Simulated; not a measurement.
`N[SiH2][SeH]`. Total charge 0; spin multiplicity 1.

| atom | x (Å) | y (Å) | z (Å) |
| --- | --- | --- | --- |
| N1 | 0.959 | 0.602 | -0.749 |
| Si2 | 0.170 | -0.035 | 0.629 |
| Se3 | -1.462 | -1.611 | 0.297 |
| H4 | 1.436 | -0.013 | -1.389 |
| H5 | 0.542 | 1.377 | -1.240 |
| H6 | -0.412 | 1.125 | 1.344 |
| H7 | 1.143 | -0.782 | 1.461 |
| H8 | -2.375 | -0.661 | -0.353 |

(1) What are the harmonic wavenumbers in cm⁻¹ at PBE0-D4/def2-TZVP (finite differences of forces, unscaled)? (An estimate is asked.)

(2) Is this a minimum?

(3) Give the ideal-gas thermochemistry at 298.15 K and 1 bar (rigid rotor, harmonic oscillator; point group C1, symmetry number 1).

Answers

(1) The calculation gave: 133, 209, 237, 375, 433, 464, 630, 763, 858, 881, 909, 926, 1584, 2236, 2248, 2441, 3599, 3692.

(2) Yes, all 18 modes are real.

(3) Zero-point energy 135.3 kJ/mol; H(298) − E = 153.2 kJ/mol; entropy 321.6 J/(mol·K), of which translation 169.2, rotation 107.8, vibration 44.6; G(298) − E = 57.3 kJ/mol.

Wall times of runs on this molecule (8 atoms): PBE0-D4/def2-TZVP relaxation, 92 s; PBE0-D4/def2-TZVP vibrational analysis, 2 min. They ran on 2 threads of Arm Neoverse V1. The hosts were shared with other jobs. The program was a development build.
